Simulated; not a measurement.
A nudged elastic band was laid between two geometries of CH₁₀N₂OSi₂ (16 atoms, charge 0, multiplicity 1).

These are results of an electronic-structure code, RKS B3LYP-D4/def2-SVP, not measurements.

```yaml
movable_images: 7
climbing_image: yes
spring: 5.0 eV/Å²
optimiser: quadratic models (default)
start_path: IDPP
force_threshold: 0.03 eV/Å
iteration_limit: 51
end_points: relaxed
```

First end point:

```xyz
16
Properties=species:S:1:pos:R:3
N -1.087 -0.473 0.803
C 0.297 -0.128 0.479
O 0.815 0.648 1.543
Si 1.485 -1.644 0.358
N 0.231 0.578 -0.775
Si -1.183 1.494 -1.275
H -1.459 -1.198 0.189
H -1.154 -0.798 1.767
H 0.272 1.453 1.602
H 0.890 -2.618 -0.604
H 1.617 -2.304 1.689
H 2.830 -1.227 -0.137
H 1.134 0.834 -1.162
H -1.680 2.489 -0.276
H -0.709 2.245 -2.475
H -2.323 0.626 -1.682
```

Last end point:

```xyz
16
Properties=species:S:1:pos:R:3
N -0.962 -0.218 1.154
C 0.375 -0.052 0.628
O 1.343 0.375 1.577
Si 1.060 -1.733 -0.034
N 0.266 0.937 -0.429
Si -1.179 1.156 -1.398
H -0.998 -0.957 1.854
H -1.274 0.646 1.605
H 1.188 1.322 1.732
H 0.160 -2.248 -1.104
H 1.157 -2.748 1.056
H 2.410 -1.476 -0.609
H 1.162 1.179 -0.843
H -2.277 1.829 -0.647
H -0.741 2.067 -2.499
H -1.713 -0.101 -1.997
```

Problem. Which bonds break or form, and what moves?

Solution. No bond is made or broken. The dihedral H7–N1–C2–Si4 goes from -51 to 54°.

Problem. What energy profile does the band end with?

Solution. It converged. The highest image is number 4 of 0 to 8, 0.065 eV above the first end and 0.068 eV above the last; the last end lies 0.003 eV below the first. A vibrational analysis at the climbing image gives one clearly imaginary mode, 152i cm⁻¹: a first-order saddle point.

```csv
image,path coordinate (Å),energy (eV),dihedral H7–N1–C2–Si4 (°)
0,0.00,0.000,-51
1,0.49,0.007,-44
2,0.97,0.027,-32
3,1.46,0.052,-15
4,1.94,0.065,5
5,2.35,0.053,22
6,2.76,0.027,37
7,3.17,0.005,48
8,3.58,-0.003,54
```

Problem. What is the geometry of the highest image?

Solution. 
```xyz
16
Properties=species:S:1:pos:R:3
N -1.090 -0.314 0.893
C 0.325 -0.090 0.572
O 1.029 0.439 1.690
Si 1.273 -1.704 0.111
N 0.319 0.858 -0.517
Si -1.187 1.331 -1.287
H -1.358 -1.297 0.904
H -1.285 0.065 1.819
H 0.952 1.405 1.615
H 0.486 -2.451 -0.915
H 1.468 -2.579 1.303
H 2.593 -1.316 -0.461
H 1.216 1.055 -0.950
H -2.089 2.162 -0.440
H -0.711 2.203 -2.409
H -1.965 0.210 -1.886
```

Problem. What are the harmonic wavenumbers there?

Solution. 152i, 107, 159, 185, 206, 219, 315, 323, 380, 429, 485, 529, 618, 653, 669, 713, 763, 818, 849, 918, 944, 956, 963, 968, 972, 991, 1056, 1128, 1228, 1342, 1381, 1621, 2186, 2212, 2215, 2220, 2225, 2234, 3510, 3591, 3593, 3734 cm⁻¹.

Time of the run: 5.3 min on 2 threads of Arm Neoverse V1, on a shared host, peak memory 0.42 GiB.
